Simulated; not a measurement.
Program: an electronic-structure code. Geometries: PBE0-D4/def2-TZVP. ΔE: electronic, gas phase. CCSD(T)/CBS adds triple-zeta CCSD(T) − MP2 to the extrapolated MP2 energy (def2 sets, frozen cores). DFT in def2-TZVPP. B3LYP here is the variant with VWN-RPA as its local correlation; programs differ in this. Each species was taken in one conformer, which may not be the lowest.

Consider the cleavage of the B–Si bond: `OB[SiH2][SiH2]F` + `NCS` → `OBNCS` + `F[SiH2][SiH3]`.

| level | ΔE (kJ/mol) | difference from CCSD(T)/CBS |
| --- | --- | --- |
| PBE-D4 | -127.3 | 7.4 |
| r2SCAN-D4 | -136.6 | -1.9 |
| PBE0-D4 | -131.8 | 2.9 |
| B3LYP-D4 | -138.8 | -4.1 |
| ωB97X-V | -134.6 | 0.1 |
| ωB97M-V | -138.2 | -3.5 |
| B2PLYP | -139.9 | -5.2 |
| PBE | -126.6 | 8.1 |
| r2SCAN | -136.4 | -1.7 |
| PBE0 | -131.3 | 3.4 |
| B3LYP | -137.8 | -3.1 |
| HF/def2-TZVPP | -147.3 | -12.6 |
| MP2/def2-TZVPP | -143.5 | -8.8 |
| SCS-MP2/def2-TZVPP | -142.1 | -7.4 |
| CCSD/def2-TZVPP | -137.5 | -2.8 |
| CCSD(T)/def2-TZVPP | -136.5 | -1.8 |
| HF/def2-QZVPP | -147.4 | -12.7 |
| MP2/def2-QZVPP | -142.5 | -7.8 |
| SCS-MP2/def2-QZVPP | -141.3 | -6.6 |
| HF/CBS(def2) | -147.5 | -12.8 |
| MP2/CBS(def2) | -141.7 | -7.0 |
| CCSD/CBS(def2) | -135.7 | -1.0 |
| CCSD(T)/CBS | -134.7 | 0 |

Largest T1 diagnostic among the species: 0.014.

In def2-TZVPP, CCSD(T) changes the Hartree–Fock value by +10.7 kJ/mol (the triples alone add +1.0 kJ/mol) and MP2 changes it by +3.8 kJ/mol. From PBE to PBE0 (25 % exact exchange), in def2-TZVPP and without D4, ΔE moves by −4.7 kJ/mol.

CCSD(T)/CBS has its own doubt, a few kJ/mol and more with outer-core shells, so smaller differences from it don't rank the levels.

Wall-clock times of runs on species here (8 to 11 atoms): PBE-D4/def2-TZVPP single point (4 runs), 1.4 to 2.2 s each; r2SCAN-D4/def2-TZVPP single point (4 runs), 2.5 to 4 s each; MP2/def2-QZVPP single point (4 runs), 8.5 to 17 s each; CCSD(T)/def2-TZVPP single point (4 runs), 13 s to 2.1 min each. They ran on 2 to 4 threads of Arm Neoverse V2 (where recorded). Some hosts were shared, and the program was a development build.
